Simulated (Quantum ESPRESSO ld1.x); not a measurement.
Input file for ld1.x (Quantum ESPRESSO 7.5):

```
 &input
    zed=90.0,
    iswitch=1,
    rel=2,
    dft='REVPBE',
    config='[Rn]',
    rel_dist='energy',
    verbosity='high',
    lsmall=.true.,
    prefix='ld1',
    max_out_wfc=37,
    file_charge='ld1.rho',
 /
```

Command: `OMP_NUM_THREADS=1 ld1.x < ld1.in > ld1.out`

It prints (banner and zero overlaps left out):

```
     Program LD1 v.7.5 starts

     --------------------------- All-electron run ----------------------------

     dirac relativistic calculation

     atomic number is 90.00
     dft =REVPBE   lsd =0 sic =0 latt =0  beta=0.20 tr2=1.0E-14
     Exchange-correlation= REVPBE
                           (   1   4   4   4   0   0   0)
     mesh =2139 r(mesh) =  99.90206 a.u. xmin = -8.00 dx = 0.00800
     1 Ry =  13.60569312 eV, c = 137.03599908

     n l j   nl                  e(Ry)          e(Ha)          e(eV)
     Spin orbit split results
     1 0 0.5 1S 1( 2.00)   -8074.027710821   -4037.013855410-109852.7433000
     2 0 0.5 2S 1( 2.00)   -1497.492077210    -748.746038605 -20374.4176566
     2 1 0.5 2P 1( 2.00)   -1442.603332983    -721.301666491 -19627.6182468
     2 1 1.5 2P 1( 4.00)   -1190.155821419    -595.077910710 -16192.8948748
     3 0 0.5 3S 1( 2.00)    -377.058478554    -188.529239277  -5130.1419486
     3 1 0.5 3P 1( 2.00)    -352.225845530    -176.112922765  -4792.2767643
     3 1 1.5 3P 1( 4.00)    -294.400405063    -147.200202532  -4005.5215666
     4 0 0.5 4S 1( 2.00)     -96.618063842     -48.309031921  -1314.5557268
     4 1 0.5 4P 1( 2.00)     -85.524952663     -42.762476332  -1163.6262603
     4 1 1.5 4P 1( 4.00)     -70.622566845     -35.311283422   -960.8689721
     3 2 1.5 3D 1( 4.00)    -254.944481132    -127.472240566  -3468.6963737
     3 2 2.5 3D 1( 6.00)    -243.086307422    -121.543153711  -3307.3577012
     5 0 0.5 5S 1( 2.00)     -23.159434796     -11.579717398   -315.1001627
     5 1 0.5 5P 1( 2.00)     -18.943077323      -9.471538661   -257.7336969
     5 1 1.5 5P 1( 4.00)     -15.528904027      -7.764452014   -211.2815027
     4 2 1.5 4D 1( 4.00)     -52.914085834     -26.457042917   -719.9328137
     4 2 2.5 4D 1( 6.00)     -50.159289564     -25.079644782   -682.4519011
     6 0 0.5 6S 1( 2.00)      -5.735054773      -2.867527386    -78.0293953
     5 2 1.5 5D 1( 4.00)      -9.372792581      -4.686396290   -127.5233396
     5 2 2.5 5D 1( 6.00)      -8.869461190      -4.434730595   -120.6751671
     4 3 2.5 4F 1( 6.00)     -26.935295151     -13.467647575   -366.4733600
     4 3 3.5 4F 1( 8.00)     -26.232940453     -13.116470226   -356.9173375
     6 1 0.5 6P 1( 2.00)      -4.493302060      -2.246651030    -61.1344889
     6 1 1.5 6P 1( 4.00)      -3.874959334      -1.937479667    -52.7215076
     Averaged results
     1 0     1S 1( 2.00)   -8074.027710821   -4037.013855410-109852.7433000
     2 0     2S 1( 2.00)   -1497.492077210    -748.746038605 -20374.4176566
     2 1     2P 1( 6.00)   -1274.304991941    -637.152495970 -17337.8026654
     3 0     3S 1( 2.00)    -377.058478554    -188.529239277  -5130.1419486
     3 1     3P 1( 6.00)    -313.675551886    -156.837775943  -4267.7732991
     4 0     4S 1( 2.00)     -96.618063842     -48.309031921  -1314.5557268
     4 1     4P 1( 6.00)     -75.590028784     -37.795014392  -1028.4547348
     3 2     3D 1(10.00)    -247.829576906    -123.914788453  -3371.8931702
     5 0     5S 1( 2.00)     -23.159434796     -11.579717398   -315.1001627
     5 1     5P 1( 6.00)     -16.666961792      -8.333480896   -226.7655674
     4 2     4D 1(10.00)     -51.261208072     -25.630604036   -697.4442661
     6 0     6S 1( 2.00)      -5.735054773      -2.867527386    -78.0293953
     5 2     5D 1(10.00)      -9.070793746      -4.535396873   -123.4144361
     4 3     4F 1(14.00)     -26.533949609     -13.266974804   -361.0127757
     6 1     6P 1( 6.00)      -4.081073576      -2.040536788    -55.5258347

     final scf error:  8.4E-15 reached in  31 iterations

     Etot =  -53069.297512 Ry,  -26534.648756 Ha, -722044.576204 eV

     Ekin =   64376.724909 Ry,   32188.362455 Ha,  875889.963378 eV
     Encl = -136172.491170 Ry,  -68086.245585 Ha,-1852721.126652 eV
     Eh   =   19644.666481 Ry,    9822.333241 Ha,  267279.303649 eV
     Exc  =    -918.197733 Ry,    -459.098866 Ha,  -12492.716578 eV
```

Run on one thread of a shared host, so times are rough (Intel(R) Xeon(R) Processor @ 2.60GHz): 0.87 s of CPU time, 0.91 s wall, 31 iterations on 2139 mesh points.
